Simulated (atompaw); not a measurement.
# What one change does to a pseudopotential (plutonium, PAW (atompaw))

- Element: Pu
- Generator: atompaw 4.2.0.5
- Type: PAW
- Functional: PBE
- Relativity: scalar-relativistic
- Frozen core: [Rn]
- Valence charge: 8
- Reference configuration: 5f6 6d0 7s2 7p0
- Partial waves: 7s (bound): rc 3.00 bohr; 7s channel at 0.1 Ry: rc 3.00 bohr; 7p (bound, empty): rc 3.00 bohr; 7p channel at 3.2 Ry: rc 3.00 bohr; 6d (bound, empty): rc 3.00 bohr; 6d channel at 0.35 Ry: rc 3.00 bohr; 5f (bound): rc 1.50 bohr; 5f channel at 0.15 Ry: rc 1.50 bohr
- Local potential: troulliermartins scheme with l = 4 at 0.5 Ry, radius 2.30 bohr
- Core correction: smooth core density matched at 2.05 bohr
- Augmentation charge: besselshape compensation charge, radius 2.90 bohr; PAW radius 3.00 bohr; waves and projectors: custom rrkj gramschmidtortho

Change: wave 7s channel at 0.1 Ry: rc 3.00 bohr becomes 7s channel at 3.36 Ry: rc 3.00 bohr.

Cutoffs: the cutoffs (Ry, on a coarse ladder) from which the occupation-weighted sum of valence levels, in a spherical-Bessel basis at the reference potential, stays within 10 and 1 mRy of its value at 400 Ry; they do not see the model core or the augmentation charge, which bear on the density cutoff.

Problem. What does the change do?

Solution. The potential gets neither clearly harder nor softer (70 Ry and 100 Ry → 70 Ry and 100 Ry); both files keep a bound ghost (p, s); the range in which the s phases agree widens (upper end 0.5 → 4.6).

```csv
quantity,base,changed
"cutoff, loose",70 Ry,70 Ry
"cutoff, tight",100 Ry,100 Ry
bound ghosts,"s, p","p, s"
s: phases at 3.01 bohr within 0.05 rad from the reference energy up to (Ry; the scan ends near 5),0.5,4.6
p: phases at 3.01 bohr within 0.05 rad from the reference energy up to (Ry; the scan ends near 5),0.7,0.7
d: phases at 3.01 bohr within 0.05 rad from the reference energy up to (Ry; the scan ends near 5),2.6,2.6
f: phases at 3.01 bohr within 0.05 rad from the reference energy up to (Ry; the scan ends near 5),to the end of the scan,to the end of the scan
lowest overlap eigenvalue by channel,"s 0.62, p 0.01, d 0.91, f 0.96","s 0.64, p 0.01, d 0.91, f 0.96"
```

 A true bound ghost makes a file unfit for plane-wave use even where its test errors are small: the radial tests pick states by their node count and pass the ghost by. The cutoffs see the waves, projectors and local potential, not the compensation charge or the core.

The phases are scanned on a grid, which can step over a narrow ghost, so a range of agreement may be shorter than given.

Time and hardware: two timed runs behind this took 26 s of wall time each, on one thread (processor not recorded).
